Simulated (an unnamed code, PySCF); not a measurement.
B(Cl)(OH)2(NH3) (BClH5NO2), SMILES N.OB(O)Cl (of its parts, which are bonded in the computed structure), neutral, multiplicity 1.

Coordinates come from a B3LYP-D3(BJ)/def2-SVP optimisation. The structure was generated by enumeration; whether it is a known compound was not checked. The values are those of a single conformer.

Vertical ionisation energy (IE) and electron affinity (EA) in eV. Rows of orbital energies are one-electron estimates. Where ΔSCF, EOM or ADC give a negative EA the extra electron is unbound and the value depends on the basis.

```tsv
level	IE	EA
−ε(HOMO), −ε(LUMO), M06-2X/def2-TZVP (PySCF)	(withheld)	(withheld)
−ε(HOMO), −ε(LUMO), PBE/def2-TZVP (PySCF)	6.21	0.74
ΔSCF, PBE0/def2-SVPD (unnamed code), final states of multiplicity 2 and 2	10.14	-0.77
ΔSCF, PBE/def2-SVPD (unnamed code), final states of multiplicity 2 and 2	9.63	-0.59
```

### Question
Some entries are withheld; supply them. (An estimate is asked for; the answer gives what the named calculation found.)

### Answer

- −ε(HOMO), −ε(LUMO), M06-2X/def2-TZVP (PySCF), IE: 9.20
- −ε(HOMO), −ε(LUMO), M06-2X/def2-TZVP (PySCF), EA: -0.66

### Question
What vertical singlet–triplet gap does ΔSCF give with PBE0/def2-SVPD (unnamed code) and with PBE/def2-SVPD (unnamed code)? (An estimate is asked for; the answer gives what the named calculation found.)

### Answer
6.76 and 5.99 eV (triplet above singlet where positive).
